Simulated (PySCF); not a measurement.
A GIAO shielding run with PySCF 2.14.0 with density-fitted response routines (density fitting, scalar relativity only through the core potential, gas phase) on SMILES [O+]#[C-]->[Ru+]1234([F])(<-[C-]#[O+])<-[cH]5[cH]->1[cH]->2[cH-]->3[cH]->45, C₇H₅FO₂Ru:

```
$ OMP_NUM_THREADS=1 python probes_run.py task.json out

{"job": {"kind": "nmr", "xc": "B3LYP", "basis": {"default": "pcSseg-1", "Ru": "def2-TZVP"}, "pop": false}, "charge": 0, "multiplicity": 1}
Ru    -0.088142    -0.096669    -0.758252
C     -1.221404     0.108086     1.182100
C     -0.157856     1.075780     1.106986
C      1.075494     0.372359     1.054356
C      0.786716    -1.037961     1.098887
C     -0.622137    -1.177615     1.176266
H     -2.286610     0.320805     1.246167
H     -0.275335     2.158472     1.124879
H      2.066681     0.822944     1.026966
H      1.513528    -1.847696     1.088413
H     -1.163071    -2.122292     1.137498
C      1.371279    -0.141953    -1.917373
O      2.305549    -0.142855    -2.578038
C     -0.925473     1.198456    -1.802333
O     -1.432821     2.044182    -2.383031
F     -0.980747    -1.567994    -1.737061
```

Hardware: 1 thread of an Intel Xeon, shared host. The job also computes ring-centre shieldings.

Q: How large is the calculation?

A: 88 electrons, 235 basis functions and 1261 auxiliary functions.

Q: How long does it take, and how much memory does it need?

A: 2.8 min of wall time, with 17 SCF cycles and 6 response iterations; peak memory 1.2 GiB. Times on a shared host scatter by some tens of per cent.

Q: And these other runs on the same molecule and hardware: GIAO shielding at PBE0/pcSseg-1 (def2-TZVP on Ru)?

A: PBE0/pcSseg-1 (def2-TZVP on Ru): 235 functions, 3.6 min.
